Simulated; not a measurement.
Reactions of CH₅F₂NOSi (`NC(F)(F)O[SiH3]`).

Isolated molecules relaxed with PBE0-D4/def2-TZVP; ΔE leaves out vibrations. CCSD(T)/CBS adds triple-zeta CCSD(T) − MP2 to the extrapolated MP2 energy (def2 sets, frozen cores). This one scheme is used for every species, atoms too. Functionals use def2-TZVPP. No spin–orbit coupling; open shells (•) take unrestricted orbitals. Spin–orbit coupling would lower the free atoms: a little for C, F, O, Si. For Ge outer-core shells are correlated without core-valence functions, so the limit isn't a true one: a few kJ/mol of doubt a bond, and 10 to 20 or more in all where bonds break to atoms. Scalar relativity is left out up to krypton. Each species was taken in one conformer, which may not be the lowest.

```
                                                                        reaction  CCSD(T)/CBS(def2) (kJ/mol)
                            `NC(F)(F)O[SiH3]` → C• + 2 F• + 5 H• + N• + O• + Si•                           ?
                                           `NC(F)(F)O[SiH3]` → `N[SiH2]C(O)(F)F`                          33
                              `NC(F)(F)O[SiH3]` + CH₃OH → `COC(N)(F)F` + silanol                         -13
`NC(F)(F)O[SiH3]` + `[SiH3][NH][GeH3]` → `[SiH3][N]([SiH3])[GeH3]` + `NC(O)(F)F`                          23
                               `NC(F)(F)O[SiH3]` + H–F → `FC(F)(F)O[SiH3]` + NH₃                          10
         `NC(F)(F)O[SiH3]` + `O[SiH](Cl)Cl` → `[SiH3]O[SiH](Cl)Cl` + `NC(O)(F)F`                         -20
                     `NC(F)(F)O[SiH3]` + `NC(N)O` → `NC(O)N[SiH3]` + `NC(O)(F)F`                           ?
```

**Question.** Fill in the missing values. (Best estimate.)

**Answer.** Computed: `NC(F)(F)O[SiH3]` → C• + 2 F• + 5 H• + N• + O• + Si•: +4018.6 kJ/mol; `NC(F)(F)O[SiH3]` + `NC(N)O` → `NC(O)N[SiH3]` + `NC(O)(F)F`: +38.3 kJ/mol.

Largest T1 diagnostic: 0.012, for `N[SiH2]C(O)(F)F`.

Wall times of runs on species here (2 to 13 atoms): PBE0-D4/def2-TZVPP single point (15 runs), 0.15 to 8.5 s each on 2 to 4 threads; PBE0-D4/def2-TZVP relaxation (15 runs), 0.76 s to 2.6 min each on 2 to 4 threads; CCSD(T)/def2-TZVPP single point (15 runs), 0.25 s to 5.4 min each on 2 to 4 threads, plus one NVIDIA H100 GPU for one of the runs; PBE0-D4/def2-TZVP vibrational analysis (11 runs), 1.2 s to 4 min each on 2 to 4 threads. They ran on various AMD EPYC, Arm Neoverse and Intel Xeon processors (where recorded). Some hosts and some GPUs were shared, and the program was a development build.
